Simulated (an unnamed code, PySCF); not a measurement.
The pair A = CH2O (SMILES C=O) (first 4 atoms), B = CHN (SMILES C#N); geometry from B3LYP-D3(BJ)/def2-TZVP.
(charge 0, multiplicity 1):
```xyz
7

C     -0.619    -0.375    -0.570
O     -1.393    -0.214     0.336
H     -0.954    -0.378    -1.622
H      0.462    -0.527    -0.397
C     -0.170    -0.249     3.198
N      0.439    -0.290     4.168
H     -0.726    -0.214     2.277
```

Correlated levels freeze the cores. CBS(a, b) extrapolates the correlation energy as X⁻³ and adds the Hartree–Fock energy of set b.

Programs: the unnamed code with Gaussian orbitals; PySCF for the dispersion terms. Values without a source in brackets are computed.

The monomers are drawn apart, rigid, along the line of their centres of mass. Counterpoise-corrected interaction energies (kcal/mol):

| level | R = 4.770 Å | R = 5.591 Å |
|---|---|---|
| PBE/def2-TZVPPD | -2.5442 | -1.2738 |
| PBE-D3(BJ)/def2-TZVPPD | -2.8390 | -1.3923 |
| wB97M-V/def2-TZVPPD | -2.8028 | -1.4415 |
| MP2/CBS(aug-cc-pVDZ, aug-cc-pVTZ) + ΔCCSD(T)/aug-cc-pVDZ | -2.7554 | -1.3973 |

Q: R is the distance of the centres of mass. Find the local exponent m of E ∝ R⁻ᵐ between the two points.

A: 
m = ln(E₁/E₂)/ln(R₂/R₁): PBE/def2-TZVPPD 4.4; PBE-D3(BJ)/def2-TZVPPD 4.5; wB97M-V/def2-TZVPPD 4.2; MP2/CBS(aug-cc-pVDZ, aug-cc-pVTZ) + ΔCCSD(T)/aug-cc-pVDZ 4.3. For scale, two fixed dipoles give m = 3, dipole and quadrupole 4, quadrupoles 5, and dispersion or dipole-induced dipole 6 at long range; at these distances several terms mix, and what is left of overlap and damping shifts m, so it need not match one of them.
